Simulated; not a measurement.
Consider the ligand exchange at the Sn–C bond: `[F][SnH2][CH2]Cl` + `OC(F)(F)F` → `[F][SnH2][O]C(F)(F)F` + `CCl`.

Program: an electronic-structure code. Geometries: PBE0-D4/def2-TZVP. ΔE: electronic, gas phase. CBS: MP2 limit from def2 TZ/QZ plus the TZ coupled-cluster correction, frozen cores. This one scheme is used for every species. DFT in def2-TZVPP. B3LYP here is the variant with VWN-RPA as its local correlation; programs differ in this. Elements past krypton have def2 core potentials. For Sn outer-core shells are correlated without core-valence functions, which leaves a few kJ/mol of doubt a bond. One conformer a species, not always the lowest.

`[F][SnH2][CH2]Cl`:

Cartesian coordinates in Å:
```
F -1.052 0.200 -2.153
Sn 0.038 0.771 -0.665
C -0.060 -0.867 0.716
Cl 0.923 -0.442 2.142
H 1.598 0.990 -1.304
H -0.713 2.173 -0.066
H 0.346 -1.778 0.282
H -1.080 -1.047 1.048
```

`OC(F)(F)F`:

```xyz
6

O    -0.915    0.101    0.584
C     0.260    0.138   -0.059
F     1.036   -0.912    0.240
F     0.893    1.242    0.289
F     0.110    0.134   -1.391
H    -1.385   -0.703    0.336
```

`[F][SnH2][O]C(F)(F)F`:

Z-matrix (Å, degrees):
```
Sn
O 1 1.988
F 1 1.906 2 103.4
H 1 1.687 2 102.9 3 -111.2
H 1 1.689 2 109.6 3 114.5
C 2 1.317 1 122.6 3 -90.4
F 6 1.348 2 112.3 1 -79.0
F 6 1.328 2 111.0 1 160.8
F 6 1.353 2 112.5 1 40.3
```

`CCl`:

Z-matrix (Å, degrees):
```
C
Cl 1 1.773
H 1 1.088 2 108.6
H 1 1.087 2 108.7 3 -120.0
H 1 1.088 2 108.7 3 120.0
```

```json
{"level": "B3LYP-D4", "ΔE (kcal/mol)": "-15.8"}
{"level": "ωB97X-V", "ΔE (kcal/mol)": "-15.8"}
{"level": "B2PLYP", "ΔE (kcal/mol)": "-15.5"}
{"level": "PBE0", "ΔE (kcal/mol)": "-13.4"}
{"level": "B3LYP", "ΔE (kcal/mol)": "-15.7"}
{"level": "SCS-MP2/def2-TZVPP", "ΔE (kcal/mol)": "-14.9"}
{"level": "HF/CBS(def2)", "ΔE (kcal/mol)": "-18.2"}
{"level": "MP2/CBS(def2)", "ΔE (kcal/mol)": "-14.4"}
```

(1) What does CCSD(T)/CBS give? (Best estimate.)

Largest T1 diagnostic among the species: 0.013.

Answers

(1) The calculation gave: -14.8 kcal/mol. The listed levels differ from it by -1.0, -1.0, -0.7, 1.4, -0.9, -0.1, -3.4, 0.4 kcal/mol.

In def2-TZVPP, CCSD(T) changes the Hartree–Fock value by +3.1 kcal/mol (the triples alone add +0.2 kcal/mol) and MP2 changes it by +3.6 kcal/mol.

CCSD(T)/CBS has its own doubt, a few kJ/mol and more with outer-core shells, so smaller differences from it don't rank the levels.

Wall times of runs on species here (5 to 9 atoms): PBE0-D4/def2-TZVPP single point (4 runs), 1.2 to 6.5 s each on 2 to 4 threads; B3LYP-D4/def2-TZVPP single point (4 runs), 1.8 to 9.5 s each on 2 to 4 threads; wB97X-V/def2-TZVPP single point (4 runs), 2.8 to 14 s each on 2 to 4 threads; PBE0-D4/def2-TZVP relaxation (4 runs), 6.5 s to 2.4 min each on 2 to 4 threads, plus one NVIDIA H100 GPU for one of the runs; CCSD(T)/def2-TZVPP single point (4 runs), 3 to 26 s each on 2 to 4 threads, plus one NVIDIA H100 GPU for one of the runs; PBE0-D4/def2-TZVP vibrational analysis (3 runs), 16 to 60 s each on 2 to 4 threads. They ran on AMD EPYC 7R13 or Intel Xeon 6975P-C (where recorded). Some hosts and some GPUs were shared, and the program was a development build.
